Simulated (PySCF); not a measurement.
Geometries of 2 isomers of C7H6S, from PySCF, PBE0-D3(BJ)/def2-SVP geometry optimisation, gas phase. One conformer each, no zero-point energy, no frequencies.

Problem. Which isomer lies lower at this level?
A.
```xyz
14
angstrom
C     -3.484   -0.103    0.099
C     -2.034   -0.044    0.079
C     -0.819    0.003    0.061
C      0.593    0.065    0.049
C      1.478   -0.508   -0.845
C      2.834   -0.229   -0.537
C      2.969    0.550    0.584
S      1.452    0.950    1.273
H     -3.841   -1.143    0.158
H     -3.915    0.350   -0.808
H     -3.886    0.440    0.969
H      1.143   -1.107   -1.691
H      3.680   -0.590   -1.122
H      3.889    0.911    1.042
```
B.
```xyz
14
angstrom
S      3.443   -0.957    0.076
C      2.319    0.041   -0.541
C      0.893    0.071   -0.234
C      0.076    1.017   -0.876
C     -1.288    1.073   -0.606
C     -1.851    0.184    0.308
C     -1.048   -0.763    0.954
C      0.311   -0.820    0.686
H      2.626    0.799   -1.281
H      0.524    1.711   -1.592
H     -1.915    1.812   -1.110
H     -2.922    0.226    0.522
H     -1.493   -1.458    1.669
H      0.961   -1.549    1.176
```

Solution. B. That is `C(c1ccccc1)=S`, 34.9 kcal/mol below the other.

| SMILES | atoms numbered as above | E (Eh) | relative (kcal/mol) | relative (kJ/mol) | dipole (D) |
| --- | --- | --- | --- | --- | --- |
| S=Cc1ccccc1 | [S:1]=[CH:2][c:3]1[cH:4][cH:5][cH:6][cH:7][cH:8]1 | -667.76547 | 0.0 | 0.0 | 3.10 |
| CC#Cc1cccs1 | [CH3:1][C:2]#[C:3][c:4]1[cH:5][cH:6][cH:7][s:8]1 | -667.70983 | 34.9 | 146.1 | 0.63 |

As drawn, the lower has a C=S bond, which the higher lacks; the higher has a C≡C bond, which the lower lacks.

Of two timed runs behind this (PBE0-D3(BJ)/def2-SVP geometry optimisation; inputs of 14 atoms), the shorter needed 54 s of wall time and the longer 86 s, on one thread of Arm Neoverse N1 (where recorded). Some hosts were shared with other jobs, which can slow a run.
